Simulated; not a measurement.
No I, 102 electrons, occupied as [Rn] 5f14 7s2.

Calculated with a radial shooting solver on a logarithmic mesh with Libxc functionals: non-relativistic Kohn-Sham, exchange-only LDA, spin-polarised, spherical densities, point nucleus; relativity is left out, which matters for an element this heavy.

Energy parts (hartree):
total: -32772.2698
kinetic: 32772.2698
electron-nucleus: -77830.2368
Hartree: 12780.0651
exchange: -494.3680

Orbitals (lengths in bohr, moments of r in powers of bohr):
orbital	occ.	eigenvalue (hartree)	<r^2>	<r>
1s	2	-4571.207	0.0002933	0.01482
2s	2	-809.2642	0.004468	0.06178
2p	6	-785.8889	0.003270	0.05202
3s	2	-210.5019	0.02650	0.1526
3p	6	-198.7573	0.02404	0.1443
3d	10	-176.7380	0.01801	0.1245
4s	2	-55.56175	0.1150	0.3199
4p	6	-49.93449	0.1141	0.3176
4d	10	-39.36553	0.1103	0.3102
4f	14	-24.54507	0.09762	0.2906
5s	2	-11.94078	0.4612	0.6426
5p	6	-9.61710	0.4947	0.6641
5d	10	-5.46991	0.5907	0.7214
6s	2	-1.44498	2.481	1.488
6p	6	-0.82720	3.263	1.697
5f	14	-0.53132	1.153	0.9743
7s	2	-0.09989	24.52	4.637

The highest occupied level is 7s at -2.718 eV. Virial ratio -V/T = 2.00000. The electron density at the nucleus is 7.677e+05 e/bohr^3. The density falls to 0.001 e/bohr^3 at r = 5.37 bohr. Summed over all electrons, <r^2> = 103.3 bohr^2, which gives a Langevin (diamagnetic) susceptibility term of -81.8 x 10^-6 cm^3/mol.

Run time: the calculation behind this took 0.33 s (wall time) on one thread (processor not recorded).
